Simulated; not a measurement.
A set of 12 reactions (group exchange), with CCSD(T)/CBS values in kJ/mol:

| reaction | ΔE |
| --- | --- |
| `OB([SiH3])N[SiH3]` + `CCCI` → `OB([SiH3])CI` + `CCN[SiH3]` | 139.6 |
| `[CH3][AlH][BH]N` + `N[SiH3]` → `NB[SiH2]N` + `[CH3][AlH2]` | -8.0 |
| `BBr` + `BCBr` → `BCB` + Br₂ | 124.1 |
| `CB(F)BC=N` + `BB[SiH2]O` → `BB[SiH](O)C=N` + `BB(C)F` | 16.3 |
| `CN([SiH3])[SiH2]F` + CH₄ → `C[SiH2]N(C)[SiH3]` + H–F | 156.5 |
| `FC1N=C1[TeH]` + `CI` → `[TeH]CI` + `FC1C=N1` | 32.1 |
| `C[SiH2]C(=O)O` + `CC1=C[SiH2]1` → `C[SiH2]C1=C[SiH2]1` + `CC(=O)O` | -43.4 |
| `CBCSC` + `S=CS` → `CBC=S` + `CSCS` | 27.7 |
| `C#CN[AsH][SiH3]` + `NCN` → `N[AsH][SiH3]` + `C#CNCN` | -6.9 |
| `[GeH3][SeH]` + `[CH3][GaH][CH3]` → `[CH3][Ga]([CH3])[SeH]` + GeH₄ | -72.8 |
| `[Au][Au]` + Br₂ → 2 `[Br][Au]` | -105.9 |
| `C[Te]BF` + `OBO` → `C[Te]B(O)O` + `BF` | 22.3 |

Isolated molecules relaxed with PBE0-D4/def2-TZVP; ΔE leaves out vibrations. CCSD(T)/CBS is the MP2 limit (def2-TZVPP, def2-QZVPP) plus CCSD(T) − MP2 in def2-TZVPP, frozen cores. This one scheme is used for every species. Functionals use def2-TZVPP. B3LYP here is the variant with VWN-RPA as its local correlation; programs differ in this. Elements past krypton have def2 core potentials. For As, Au, Br, Ga, Ge, I, Se, Te outer-core shells are correlated without core-valence functions, which leaves a few kJ/mol of doubt a bond. Scalar relativity is left out up to krypton. Each species was taken in one conformer, which may not be the lowest. Close contacts that the SMILES don't draw, and that count in the energies: Br···B 2.32 Å in `BCBr`; H···B 1.34 Å in `BB[SiH2]O`.

**Question.** Give the mean, mean absolute and largest difference (level minus CCSD(T)/CBS, kJ/mol) for: PBE-D4, r2SCAN-D4, PBE0-D4, B3LYP-D4, ωB97X-V, B3LYP, HF/def2-TZVPP, MP2/def2-TZVPP, SCS-MP2/def2-TZVPP, CCSD/def2-TZVPP, CCSD(T)/def2-TZVPP, HF/def2-QZVPP, SCS-MP2/def2-QZVPP, CCSD/CBS(def2). (Estimate.)

**Answer.** The calculation gave: 
| level | mean | mean absolute | largest |
| --- | --- | --- | --- |
| PBE-D4 | 4.3 | 8.8 | 21.9 |
| r2SCAN-D4 | 3.4 | 4.7 | 14.6 |
| PBE0-D4 | 1.2 | 4.5 | 9.3 |
| B3LYP-D4 | 0.6 | 7.7 | -19.4 |
| ωB97X-V | -2.6 | 6.3 | -20.8 |
| B3LYP | 2.5 | 9.1 | -19.8 |
| HF/def2-TZVPP | -10.0 | 18.7 | -84.0 |
| MP2/def2-TZVPP | 4.7 | 5.6 | 23.4 |
| SCS-MP2/def2-TZVPP | 2.7 | 4.9 | 20.8 |
| CCSD/def2-TZVPP | -1.2 | 3.6 | -17.9 |
| CCSD(T)/def2-TZVPP | 0.5 | 1.9 | 6.8 |
| HF/def2-QZVPP | -10.0 | 19.1 | -83.1 |
| SCS-MP2/def2-QZVPP | 2.5 | 4.2 | 23.4 |
| CCSD/CBS(def2) | -1.7 | 2.9 | -13.5 |

The largest T1 diagnostic in the set is 0.022, for `[Br][Au]` (customary mark 0.02).

CCSD(T)/CBS is a level of theory with its own doubt, and the functionals carry their triple-zeta basis error, so these figures describe this set and don't rank the functionals.

Wall-clock times of runs on species here (2 to 16 atoms): PBE-D4/def2-TZVPP single point (46 runs), 0.2 to 9.5 s each on 2 to 4 threads, plus one NVIDIA H100 GPU for one of the runs; r2SCAN-D4/def2-TZVPP single point (46 runs), 0.5 to 14 s each on 2 to 4 threads, plus one NVIDIA H100 GPU for one of the runs; MP2/def2-QZVPP single point (34 runs), 4 to 50 s each on 2 to 4 threads, plus one NVIDIA H100 GPU for one of the runs; PBE0-D4/def2-TZVP vibrational analysis (37 runs), 1.2 s to 5.2 min each on 2 to 4 threads, plus one NVIDIA H100 GPU for one of the runs. They ran on various AMD EPYC, Arm Neoverse and Intel Xeon processors (where recorded). Some hosts and some GPUs were shared with other jobs. The program was a development build.
